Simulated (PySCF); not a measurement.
# HfSiH3Cl3O

The system: HfSiH3Cl3O, a small molecule; neutral, singlet. The structure, one conformer, was relaxed in the gas phase by PBE0-D3(BJ)/def2-SVP. No frequency run checks that it is a minimum.

SMILES: [SiH3][O][Hf]([Cl])([Cl])[Cl]

```tsv
atom	x (Å)	y (Å)	z (Å)
Si1	-0.580	-0.145	-1.764
O2	-0.062	0.006	-0.175
Hf3	0.542	0.137	1.624
Cl4	-1.267	-0.338	3.037
Cl5	2.253	-1.434	1.930
Cl6	1.338	2.314	1.981
H7	-1.766	0.735	-1.963
H8	0.530	0.270	-2.668
H9	-0.944	-1.568	-2.012
```

Shieldings: GIAO PBE0/pcSseg-1, def2-SVP on Hf; none for Hf. Shifts are against computed references at the same level: H TMS (σ 31.27 ppm), Si TMS (σ 352.0 ppm). Core levels by delta-SCF with SCAN, pcX-2 on the ionised atom and pcseg-1 elsewhere (x2c-SVPall past Kr), spin-free X2C (2p3/2 is the spin-free 2p value less a third of a first-order spin-orbit splitting); from the vacuum level, for chosen atoms.

Question: Give the shieldings and core levels atom by atom.

Answer: 
| atoms | bonded to | σ (ppm) | δ (ppm) | core level (eV) |
| --- | --- | --- | --- | --- |
| Si1 | 1 O + 3 H | 377.5 | -25.6 | 2p3/2 108.09 |
| O2 | 1 Hf + 1 Si | 65.6 | - | 1s 538.29 |
| Cl4 | 1 Hf | 534.0 | - | 2p3/2 205.87 |
| Cl5 | 1 Hf | 533.2 | - | 2p3/2 205.89 |
| Cl6 | 1 Hf | 535.0 | - | 2p3/2 205.88 |
| H7 H8 H9 | 1 Si | 26.16 | 5.10 | - |

Values are those of this one static structure, with the three H of a rotating XH3 group averaged; atoms that internal rotation interchanges would show their mean in an NMR spectrum.

Question: By CAM-B3LYP/def2-SVPD (TDDFT singlets, Tamm-Dancoff triplets, ionisation by delta-SCF), where does absorption start, and what does vertical ionisation take?

Answer: The first singlet with intensity lies at 6.64 eV (f 0.001); what lies below it is dark. The lowest singlet lies at 6.60 eV (f 0.000), the strongest of the first 6 at 6.82 eV (f 0.039), the lowest triplet at 6.26 eV; vertical ionisation takes 11.53 eV.

Shieldings and excitations lack spin-orbit coupling, which matters at and next to atoms heavier than Zn. Atoms past Kr carry effective core potentials, except in core-level runs.

Time and hardware: 3 timed runs behind this (inputs of 9 atoms) took 21 s to 4.7 min of wall time each, on one thread of Arm Neoverse V1. Of these: PBE0/pcSseg-1 Hf:def2-SVP NMR shielding, 21 s; TDDFT CAM-B3LYP/def2-SVPD, 4.7 min. Each time covers all that its run computed. The hosts were shared with other jobs.
